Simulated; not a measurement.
Input file for the program: R-r2SCAN/def2-TZVPP on AsBH6 (SMILES B.[AsH3]), atoms moved off the minimum.

Input:
```yaml
crystal:
  periodic: [false, false, false]
  atoms:
    - {symbol: B, position_ang: [0.57796156, 1.36767521, 0.91545556]}
    - {symbol: H, position_ang: [1.75535004, 1.10181116, 1.05628877]}
    - {symbol: H, position_ang: [0.18170285, 2.35398160, 0.22528498]}
    - {symbol: H, position_ang: [-0.14192296, 1.21707664, 1.92209410]}
    - {symbol: As, position_ang: [-0.01329103, -0.31538552, -0.12352656]}
    - {symbol: H, position_ang: [0.42623513, -0.46191262, -1.56193778]}
    - {symbol: H, position_ang: [-1.56731193, -0.31150244, -0.58780969]}
    - {symbol: H, position_ang: [0.02149241, -1.65639311, 0.31323333]}
basis:
  gaussian:
    orbitals: def2-TZVPP
hamiltonian:
  xc: {name: r2SCAN}
scf: {lower_state_search: off}
output: {forces: true}
```

The head of its log:

```
WARN dft: RAYON_NUM_THREADS=1 ignored (pool sized by the plan → 1); use --threads N
Functional definition: r2SCAN
these checks for a lower state are left out or cut short: stability, starts, cluster_reference, orbital_swaps, neighbouring_geometries, increment
integrals: 0.07 GiB planned
896 factors; their error is unknown
mean field: 0.54 GiB planned
mean field evaluation 1: about -61609.1611 eV, gradient 3.8e1 eV
mean field evaluation 2: about -61605.1022 eV, gradient 4.9e1 eV
```

Task: Predict the final total energy.

Result: -2264.2573 hartree.
